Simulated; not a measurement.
`NC[SiH2][SiH2]Cl` + `F[SiH](F)S` → `F[SiH](F)S[SiH2]Cl` + `NC[SiH3]`  (cleavage of the Si–Si bond)

Computed with an electronic-structure code on PBE0-D4/def2-TZVP structures; ΔE is electronic, products minus reactants. CBS: MP2 limit from def2 TZ/QZ plus the TZ coupled-cluster correction, frozen cores. DFT in def2-TZVPP. B3LYP here is the variant with VWN-RPA as its local correlation; programs differ in this. HSE06 is defined as in plane-wave codes. One conformer a species, not always the lowest.

| level | ΔE (kcal/mol) | difference from CCSD(T)/CBS |
| --- | --- | --- |
| BLYP-D4 | -14.9 | 0.8 |
| r2SCAN-D4 | -15.4 | 0.3 |
| r2SCANh-D4 | -15.5 | 0.2 |
| HSE06-D4 | -14.1 | 1.6 |
| PBE-QIDH | -15.6 | 0.1 |
| PBE | -12.7 | 3.0 |
| revPBE | -12.3 | 3.4 |
| BLYP | -13.4 | 2.3 |
| r2SCAN | -15.3 | 0.4 |
| B3LYP | -14.2 | 1.5 |
| HSE06 | -13.6 | 2.1 |
| CAM-B3LYP | -14.8 | 0.9 |
| RPA@PBE/def2-TZVPP | -14.5 | 1.2 |
| CCSD/def2-SVP | -14.6 | 1.1 |
| HF/CBS(def2) | -16.5 | -0.8 |
| CCSD/CBS(def2) | -15.6 | 0.1 |
| CCSD(T)/CBS | -15.7 | 0 |

Largest T1 diagnostic among the species: 0.012.

The D4 term adds −1.1 kcal/mol with B3LYP and −0.5 kcal/mol with PBE0; it sums over pairs of atoms, weighted by their polarisabilities, and B3LYP, whose exchange is more repulsive, gets the larger term. From PBE to PBE0 (25 % exact exchange), in def2-TZVPP and without D4, ΔE moves by −0.9 kcal/mol.

CCSD(T)/CBS has its own doubt, a few kJ/mol and more with outer-core shells, so smaller differences from it don't rank the levels.

Wall-clock times of runs on species here (6 to 13 atoms): BLYP-D4/def2-TZVPP single point (4 runs), 1.6 to 2.5 s each on 2 to 4 threads; r2SCAN-D4/def2-TZVPP single point (4 runs), 3.7 to 6.5 s each on 2 to 4 threads; HSE06-D4/def2-TZVPP single point, 5.5 s on 4 threads; PBE0-D4/def2-TZVP vibrational analysis (4 runs), 78 s to 2.8 min each on 2 to 4 threads. They ran on Arm Neoverse V2 or Intel Xeon at 2.6 GHz (where recorded). Some hosts were shared with other jobs. The program was a development build.
